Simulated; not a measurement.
Several settings on one geometry of Ga(S2COMe)3 (C₆H₉GaO₃S₆) (that of the charge 0 singlet, r2SCAN-D4/def2-SVP). The program on 2 threads of AMD EPYC 7R13 on a shared host and a share (18 GiB) of an NVIDIA H100 80GB HBM3; times are rough.

```tsv
atom	x (Å)	y (Å)	z (Å)
Ga1	-0.3738	-0.3608	0.3526
S2	-0.4037	-0.0185	2.7492
C3	1.2624	0.2743	2.5202
O4	1.9622	0.5590	3.6050
C5	3.3657	0.8036	3.4882
S6	1.9606	0.1979	0.9648
H7	3.7155	1.0118	4.5058
H8	3.8736	-0.0817	3.0761
H9	3.5487	1.6667	2.8299
S10	-2.7685	-0.3496	-0.0015
C11	-2.5078	1.3101	-0.3047
O12	-3.5790	2.0290	-0.5929
C13	-3.4358	3.4292	-0.8423
S14	-0.9391	1.9785	-0.2326
H15	-4.4472	3.7981	-1.0479
H16	-3.0107	3.9316	0.0399
H17	-2.7773	3.5968	-1.7084
S18	-0.0605	-2.7608	0.3769
C19	0.2698	-2.5272	-1.2816
O20	0.5592	-3.6115	-1.9800
C21	0.8379	-3.4910	-3.3768
S22	0.2230	-0.9678	-1.9737
H23	1.0449	-4.5091	-3.7262
H24	-0.0312	-3.0685	-3.9037
H25	1.7113	-2.8402	-3.5364
```

Totals from different functionals, basis sets or treatments of relativity can't be compared as stabilities.

DK, ANO-RCC and x2c sets are all-electron and run with scalar relativity unless a key says otherwise. The 6-31G sets use Cartesian d functions. B3LYP takes the VWN-RPA correlation.

Give the basis size and estimate the energy, ⟨S²⟩, dipole and time of these runs.

```csv
run,method,charge,state,further keys
1,UKS B3LYP/def2-mTZVPP,0,singlet,"fitting: {mean_field: def2-universal-jkfit}; point_charges: [{charge: 1.00, position_ang: [6.498, 0.939, 0.365]}]; scf: {omitted_lower_state_checks: [starts]}; forces asked"
2,RKS ωPBEh/cc-pVTZ-DK,0,singlet,fitting: {mean_field: def2-universal-jkfit}; scf: {lower_state_search: full}; forces asked
3,UKS BHLYP-D3(BJ)-ATM/6-31G*,0,singlet,scf: {omitted_lower_state_checks: [starts]}
```


```csv
run,functions,energy (Eh),⟨S²⟩,dipole (D),wall time
1,429,-4774.1746,0.00,2.95,7 s
2,643,-4798.4783,–,3.59,9.5 s
3,302,-4773.2026,0.00,–,4.2 s
```
